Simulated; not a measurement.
# One reagent, a row of partners

Four-centre ligand exchange: H₂O meets different compounds of B. Each row is one chosen step, not always the lowest open to these reactants.

Gas-phase electronic energies, without zero-point energy, by CCSD(T) at an estimated basis limit (MP2 extrapolated from triple and quadruple zeta, plus CCSD(T) − MP2 in triple zeta); the program, def2-TZVPP and QZVPP, frozen cores, on PBE0-D4/def2-TZVP structures. Extrapolation: Hartree–Fock as exp(−7.88 √X), correlation as X^−2.97. All energies, in kJ/mol, count from the separated reactants, without counterpoise correction; the start and end structures are the complexes reached by relaxing down from the saddle, and deeper ones may exist. Brackets give SMILES, or, where every atom is bracketed, only which atoms are joined. Steps whose reference was doubtful or whose search ended elsewhere are left out.

| reactants | products | broken | formed | start structure | saddle | end structure | saddle by PBE-D4/TZ |
| --- | --- | --- | --- | --- | --- | --- | --- |
| CH₅BO₂ ([CH3][B]([OH])[OH]) + H₂O | BH₃O₃ ([OH][B]([OH])[OH]) + CH₄ | B–C, H–O | B–O, C–H | -21.3 | 165.2 | -125.3 | 128.2 |
| BH₃SO₂ ([OH][B]([OH])[SH]) + H₂O | BH₃O₃ ([OH][B]([OH])[OH]) + H₂S | B–S, H–O | B–O, H–S | -16.4 | ? | -88.7 | 46.6 |
| BNH₂Cl₂ ([NH2][B]([Cl])[Cl]) + H₂O | BHCl₂O ([OH][B]([Cl])[Cl]) + NH₃, still joined by a dative B–N bond | B–N, H–O | B–O, H–N | -11.3 | 57.2 | -83.0 | 34.1 |
| BCl₃ ([Cl][B]([Cl])[Cl]) + H₂O | BHCl₂O ([OH][B]([Cl])[Cl]) + HCl | B–Cl, H–O | B–O, Cl–H | -31.5 | 51.8 | -66.9 | 23.1 |
| BClF₂ ([F][B]([F])[Cl]) + H₂O | BHOF₂ ([OH][B]([F])[F]) + HCl | B–Cl, H–O | B–O, Cl–H | -35.8 | 42.2 | -66.4 | 13.2 |
| BH₂F ([BH2][F]) + H₂O | BH₃O ([BH2][OH]) + HF | B–F, H–O | B–O, F–H | -37.2 | 55.8 | -30.0 | 24.5 |

Q: Fit a straight line of the saddle against the PBE-D4 saddle to the 5 complete rows, and use it to predict the missing value.

A: Means: x̄ = 44.6, ȳ = 74.4. Σ(x − x̄)(y − ȳ) = 9642 and Σ(x − x̄)² = 8951, so the slope is 1.077 (correlation 1.00). For x = 46.6: y = 74.4 + 1.077 × (46.6 − (44.6)) = 76.6 kJ/mol. The calculation gives 81.0 kJ/mol, so the line misses by 4.4 kJ/mol.

Above its own start structure that saddle lies 97.4 kJ/mol.

Q: How do the PBE-D4 saddles lie against the coupled-cluster estimate?

A: All lower, by 23.1 to 37.0 kJ/mol.

T1 diagnostic: at most 0.014.

For scale, one of the runs: CCSD(T)/def2-TZVPP, 253 basis functions, launched by `dft run in.yaml --threads 8 --pin off --events-out ev --progress --plain --max-ram 19148MiB`. Hardware: 8 CPU threads of an Arm Neoverse V2, shared host. Wall time 96 s; peak host memory 6.1 GiB.
